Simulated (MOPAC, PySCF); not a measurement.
[Mo(CO)5(CNCH3)], neutral singlet in the gas phase. 

Cartesian coordinates (Å):
```xyz
17

Mo    -0.1436     0.0146    -0.0513
O      2.9121    -0.5829     0.7003
C      1.8035    -0.3641     0.4292
O      0.5806     3.0853    -0.6651
C      0.3193     1.9763    -0.4431
O     -0.7787     0.7751     3.0063
C     -0.5484     0.5004     1.9023
O      0.4580    -0.7329    -3.1188
C      0.2404    -0.4641    -2.0108
O     -0.8996    -3.0484     0.5628
C     -0.6266    -1.9425     0.3394
C     -4.6308     0.8820    -1.1741
N     -3.2859     0.6200    -0.8350
C     -2.1555     0.4019    -0.5525
H     -4.9689     0.1909    -1.9742
H     -4.7411     1.9250    -1.5378
H     -5.2860     0.7453    -0.2885
```
Charge 0, multiplicity 1.

All levels are single points at this geometry (BP86-D3(BJ)/def2-SVP); Pople sets use spherical d functions. Orbital energies aren't observables, and empty levels follow the basis.

B3LYP-D3(BJ)/def2-TZVP in PySCF gives gap (eV) = 4.65.

### Question
Estimate the gap (eV) from each of these levels: TPSSh-D3(BJ)/def2-TZVP in PySCF; B3LYP/6-311+G** (LANL2DZ on Mo) in PySCF; B3LYP/6-31G* (LANL2DZ on Mo) in PySCF; B3LYP/LANL2DZ in PySCF; M06-2X/6-31G* (LANL2DZ on Mo) in PySCF; SVWN5/6-31G* (LANL2DZ on Mo) in PySCF; PM6 in MOPAC; PM7 in MOPAC.

### Answer

```
level                                     gap (eV)
----------------------------------------  --------
TPSSh-D3(BJ)/def2-TZVP in PySCF               4.11
B3LYP/6-311+G** (LANL2DZ on Mo) in PySCF      4.76
B3LYP/6-31G* (LANL2DZ on Mo) in PySCF         4.81
B3LYP/LANL2DZ in PySCF                        4.59
M06-2X/6-31G* (LANL2DZ on Mo) in PySCF        7.04
SVWN5/6-31G* (LANL2DZ on Mo) in PySCF         3.47
PM6 in MOPAC                                  8.59
PM7 in MOPAC                                  9.23
```
